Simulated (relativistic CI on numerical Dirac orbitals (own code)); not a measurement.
# Forbidden lines of Rn LXXIX

Method of calculation: Dirac-Coulomb-Breit CI, separate exchange-only KLI orbitals for each configuration, a model potential for QED, unscaled Slater integrals (own radial code, finite nucleus).

Configuration list (outside the closed core 1s2): 2s²2p⁴, 2s2p⁵, 2p⁶, 2s²2p³3s, 2p⁵3s, 2s²2p³3p, 2p⁵3p, 2s²2p³3d, 2p⁵3d, 2s2p⁴3s, 2s2p⁴3p, 2s2p⁴3d, 2s²2p³4s, 2s²2p³4p, 2s²2p³4d, 2s²2p³4f. Levels of other configurations are missing.

```
λ vac (nm)           Lower              Upper  Type   A (s⁻¹)  log gf
   0.07973  2s²2p⁴ ³P2 [1]  2s²2p³3p ¹D2 [58]    E2  1.57e+12   -3.13
   0.08003  2s²2p⁴ ³P2 [1]  2s²2p³3p ³D3 [56]    E2  1.93e+12   -2.89
   0.08003  2s²2p⁴ ³P2 [1]  2s²2p³3p ³F4 [55]    E2  3.41e+12   -2.53
   0.08005  2s²2p⁴ ³P2 [1]  2s²2p³3p ¹P1 [54]    E2  2.21e+12   -3.20
   0.08013  2s²2p⁴ ³P2 [1]  2s²2p³3p ³P2 [53]    E2  1.35e+12   -3.19
   0.08014  2s²2p⁴ ³P2 [1]  2s²2p³3p ⁵P3 [51]    E2  1.43e+12   -3.02
   0.09752  2s²2p⁴ ³P2 [1]  2s²2p³3p ³P0 [18]    E2  6.79e+12   -3.01
   0.09769  2s²2p⁴ ¹D2 [4]  2s²2p³3p ¹D2 [58]    E2  3.38e+12   -2.62
   0.09778  2s²2p⁴ ¹D2 [4]  2s²2p³3p ³P1 [57]    E2  2.46e+12   -2.98
   0.09806  2s²2p⁴ ³P2 [1]  2s²2p³3p ³P1 [16]    E2  2.66e+12   -2.94
   0.09806  2s²2p⁴ ³P2 [1]  2s²2p³3p ³D3 [15]    E2  2.64e+12   -2.58
   0.09815  2s²2p⁴ ¹D2 [4]  2s²2p³3p ³F4 [55]    E2  1.30e+12   -2.77
   0.09815  2s²2p⁴ ³P1 [3]  2s²2p³3p ³P2 [53]    E2  1.18e+12   -3.07
   0.09837  2s²2p⁴ ¹S0 [2]  2s²2p³3p ³P2 [17]    E2  1.35e+12   -3.01
   0.10447  2s²2p⁴ ¹D2 [4]  2s²2p³3p ³P2 [36]    E2  2.24e+12   -2.74
   0.10483  2s²2p⁴ ³P2 [1]  2s²2p³3p ³D2 [14]    E2  4.58e+12   -2.42
   0.10483  2s²2p⁴ ³P2 [1]  2s²2p³3p ³P1 [13]    E2  3.31e+12   -2.79
   0.10495  2s²2p⁴ ³P1 [3]  2s²2p³3p ³F2 [34]    E2  3.03e+12   -2.60
   0.10497  2s²2p⁴ ¹D2 [4]  2s²2p³3p ³F3 [35]    E2  3.90e+12   -2.35
   0.10551  2s²2p⁴ ¹S0 [2]  2s²2p³3p ³D2 [14]    E2  1.26e+12   -2.98
```

Terms are leading LS components. Brackets give the number of a level in order of energy, since labels repeat. The list gives strong lines, with weight on those to low levels, among the lowest 200 of 342 levels, so that lines to higher ones, which can be the strongest, are missing. Levels whose partners in the same complex of configurations lie outside the list can be far off, and so can their lines. Rates are taken at the computed energies, electric ones in the length gauge.

At this charge energies of transitions that change n are usually good to better than 1 %, and those within a shell (Δn = 0) to a few per cent.

LS names give the leading component of a level, which can be under half, so a name can repeat, a term be missing and a line seem to break the LS rules.

Cost: the calculation behind this took 0.9 s (wall time) on one thread (processor not recorded).
